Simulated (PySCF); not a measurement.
## Computed structure and properties of [La(mal)]2+

System: [La(mal)]2+ (singlet); start: template (C2v). Method: PySCF 2.14.0, RKS PBE0, La lcecp-1-SVP with ECP46, O def2-SVP, C def2-SVP, H def2-SVP; non-relativistic Hamiltonian with scalar-relativistic core potentials where named; density fitting; no spin-orbit coupling.

Input of the relaxation:

```python
mol = gto.M(atom='''
La     0.00000     0.00000    -1.01113
O      1.40000    -0.00000     1.13217
O     -1.40000     0.00000     1.13217
C      1.24000    -0.00000     2.39217
C     -1.24000     0.00000     2.39217
C      0.00000     0.00000     3.05217
H      2.17000    -0.00000     2.99217
H     -2.17000     0.00000     2.99217
H      0.00000     0.00000     4.13217''',
    basis={'La': 'lcecp-1-SVP', 'O': 'def2-SVP', 'C': 'def2-SVP', 'H': 'def2-SVP'},
    ecp={'La': 'lcecp-1-SVP'},
    charge=2, spin=0)
mf = dft.RKS(mol, xc='PBE0')
mf.grids.atom_grid = (50, 194)  # f atoms: unpruned, at least (60, 302)
mf = mf.density_fit()  # fitting sets: La AutoAux, O def2-universal-JKFIT, C def2-universal-JKFIT, H def2-universal-JKFIT
mf.conv_tol = 1e-08; mf.max_cycle = 55
mf.kernel(dm0)  # dm0: converged density of the start geometry
# quasi-Newton relaxation in Cartesian coordinates to a largest gradient under 0.00045 Eh/bohr, steps kept in the point group
```

Run from Python with OMP_NUM_THREADS=2; the lines above give its settings. Where DIIS fails, smearing, a level shift and second-order steps follow.
It took 39 s on 2 threads of Arm Neoverse V1, with other jobs on the host, from the converged density of the start.

Course of the relaxation:

```tsv
step	energy above end (eV)	largest force component within the symmetry (eV/Å)
0	1.5937	5.260
1	0.8289	4.598
2	0.0584	1.521
3	0.0123	0.682
4	0.0005	0.065
5	0.0001	0.020
6	0.0000	0.013
```

Relaxed geometry (C2v):

```xyz
9

La    0.0000    0.0000   -0.6604
O     1.3155    0.0000    1.0691
O    -1.3155    0.0000    1.0691
C     1.2198    0.0000    2.3645
C    -1.2198    0.0000    2.3645
C     0.0000    0.0000    3.0374
H     2.1727    0.0000    2.9163
H    -2.1727    0.0000    2.9163
H     0.0000    0.0000    4.1296
```

```tsv
contact	Å
La1–O2 (mal)	2.173
```

On the finer grid (75, 302):

```json
{
  "HOMO": "-16.53 eV",
  "LUMO": "-12.10 eV",
  "Dipole about the centre of mass": "1.68 D",
  "Set of Mulliken populations of La1 outside the core potential": "s 2.07, p 6.05, d 0.88, f 0.07",
  "D3(BJ) dispersion energy (not in the energies)": "-0.204 eV"
}
```

```tsv
atom	Mulliken (e)	Löwdin (e)	spin (e)
La1	1.94	1.70	0.00
O2	-0.45	-0.20	0.00
O3	-0.45	-0.20	0.00
C4	0.32	0.26	0.00
C5	0.32	0.26	0.00
C6	-0.14	-0.09	0.00
H7	0.16	0.09	0.00
H8	0.16	0.09	0.00
H9	0.15	0.10	0.00
```

The large-core potential holds the 4f shell empty.

On the grid (50, 194), as all that follows. Harmonic modes: a minimum; lowest 157 cm⁻¹ (negative: unstable), highest 3248 cm⁻¹, zero-point energy 1.569 eV.

Taking off one mal (charge -1, singlet; the rest: singlet) in vacuum, both parts rigid, costs 24.60 eV; the small basis without counterpoise inflates it. Most of it is the attraction of opposite charges; other ways to part are cheaper, and one spin state was tried for the rest.

Rigid scan of mal along the line from its metal:

```json
{"distance to the donors' midpoint (Å)": "1.43", "energy (eV)": "1.528"}
{"distance to the donors' midpoint (Å)": "1.53", "energy (eV)": "0.625"}
{"distance to the donors' midpoint (Å)": "1.63", "energy (eV)": "0.143"}
{"distance to the donors' midpoint (Å)": "1.73", "energy (eV)": "0.000"}
{"distance to the donors' midpoint (Å)": "1.83", "energy (eV)": "0.116"}
{"distance to the donors' midpoint (Å)": "1.93", "energy (eV)": "0.425"}
{"distance to the donors' midpoint (Å)": "2.13", "energy (eV)": "1.393"}
```

One start shape was tried, so this needn't be the lowest isomer.
